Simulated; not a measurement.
V IV, configuration [Ar] 3d2 (the NIST ground configuration).

Method: non-relativistic Kohn-Sham, BP86, spin-polarised, spherical densities, point nucleus; open shells are filled with parallel spins first; computed with a radial shooting solver on a logarithmic mesh with Libxc functionals.

Energy parts (hartree):
| part | energy |
|---|---|
| total | -942.09909 |
| kinetic | 941.34463 |
| electron-nucleus | -2208.06523 |
| Hartree | 368.97419 |
| exchange-correlation | -44.35267 |

Orbitals (lengths in bohr, moments of r in powers of bohr; <r^-3> diverges for s and p1/2; r(90%) holds 90 % of the orbital's charge):
| orbital | occ. | eigenvalue (hartree) | <r^4> | r(90%) | <1/r> | <r^-3> |
|---|---|---|---|---|---|---|
| 1s up | 1 | -197.0554 | 0.00009300 | 0.119 | 22.53 | - |
| 1s down | 1 | -197.0558 | 0.00009299 | 0.119 | 22.53 | - |
| 2s up | 1 | -23.17585 | 0.02292 | 0.483 | 4.734 | - |
| 2s down | 1 | -23.14515 | 0.02281 | 0.482 | 4.738 | - |
| 2p up | 3 | -19.74613 | 0.01783 | 0.452 | 4.675 | 301.8 |
| 2p down | 3 | -19.72284 | 0.01772 | 0.451 | 4.679 | 302.4 |
| 3s up | 1 | -3.80935 | 1.672 | 1.41 | 1.489 | - |
| 3s down | 1 | -3.72785 | 1.685 | 1.41 | 1.486 | - |
| 3p up | 3 | -2.87040 | 2.274 | 1.52 | 1.375 | 37.14 |
| 3p down | 3 | -2.79001 | 2.309 | 1.53 | 1.371 | 36.88 |
| 3d up | 2 | -1.39988 | 5.877 | 1.92 | 1.100 | 3.289 |
| 3d down | 0 | -1.32260 | 6.383 | 1.96 | 1.090 | 3.239 |
| 4s up | 0 | -1.01062 | 74.08 | 3.63 | 0.5350 | - |
| 4p up | 0 | -0.79384 | 128.0 | 4.17 | 0.4676 | 5.326 |

The highest occupied level is 3d up at -38.093 eV. For comparison, the ionisation energy in NIST's Atomic Spectra Database is 46.709 eV (measured). In exact Kohn-Sham theory the highest level is minus the ionisation energy, but local and semilocal functionals leave it too shallow, through self-interaction and a potential that decays too fast; potentials with the right tail come closer. Summed over all electrons, <r^2> = 13.16 bohr^2, which gives a Langevin (diamagnetic) susceptibility term of -10.4 x 10^-6 cm^3/mol. The electron density at the nucleus is 8188 e/bohr^3. Spin moment in Bohr magnetons: 2. Virial ratio -V/T = 2.00080.

Timing: the run behind this took 0.12 s (wall time) on one thread (processor not recorded).
